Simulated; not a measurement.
Reactions of `[NH2][GeH2][F]`.

Program: an electronic-structure code. Geometries: PBE0-D4/def2-TZVP. ΔE: electronic, gas phase. CBS: MP2 limit from def2 TZ/QZ plus the TZ coupled-cluster correction, frozen cores. This one scheme is used for every species. Functionals use def2-TZVPP. Elements past krypton have def2 core potentials. For Ge, I outer-core shells are correlated without core-valence functions, which leaves a few kJ/mol of doubt a bond. Scalar relativity is left out up to krypton. Each species was taken in one conformer, which may not be the lowest.

```tsv
reaction	CCSD(T)/CBS(def2) (eV)
`[NH2][GeH2][F]` → H–F + `[NH2][GeH]`	1.61
`[NH2][GeH2][F]` + `N[SiH](O)F` → `[NH2][GeH2][O][SiH](N)F` + H–F	0.13
`[NH2][GeH2][F]` + H–F → `[F][GeH2][F]` + NH₃	-0.43
`[NH2][GeH2][F]` + HI → `[F][GeH2][I]` + NH₃	-0.63
`[NH2][GeH2][F]` + `BO` → `B[O][GeH2][F]` + NH₃	-0.15
`[NH2][GeH2][F]` → `[F][GeH]` + NH₃	1.42
`[NH2][GeH2][F]` + `[NH2][GeH3]` → `[F][GeH2][NH][GeH3]` + NH₃	-0.15
`[NH2][GeH2][F]` + H₂ → `[NH2][GeH3]` + H–F	?
`[NH2][GeH2][F]` + `C[SiH2]N` → `C[SiH](N)[GeH2][NH2]` + H–F	?
`[NH2][GeH2][F]` + `N[SiH2]S` → `N[SiH2][S][GeH2][NH2]` + H–F	?
```

Task: Fill in the missing values. (Estimate.)

Result: The calculation gave: `[NH2][GeH2][F]` + H₂ → `[NH2][GeH3]` + H–F: +0.61 eV; `[NH2][GeH2][F]` + `C[SiH2]N` → `C[SiH](N)[GeH2][NH2]` + H–F: +0.65 eV; `[NH2][GeH2][F]` + `N[SiH2]S` → `N[SiH2][S][GeH2][NH2]` + H–F: +0.05 eV.

Largest T1 diagnostic: 0.015, for `[NH2][GeH]`.

Wall-clock times of runs on species here (2 to 15 atoms): PBE0-D4/def2-TZVPP single point (19 runs), 0.05 to 5.5 s each on 2 threads, plus one NVIDIA H100 GPU for 3 of the runs; PBE0-D4/def2-TZVP vibrational analysis (16 runs), 0.15 s to 2 min each on 2 threads, plus one NVIDIA H100 GPU for one of the runs. They ran on AMD EPYC 7R13 or Arm Neoverse V1 (where recorded). Some hosts and some GPUs were shared, so the times are rough. The program was a development build.
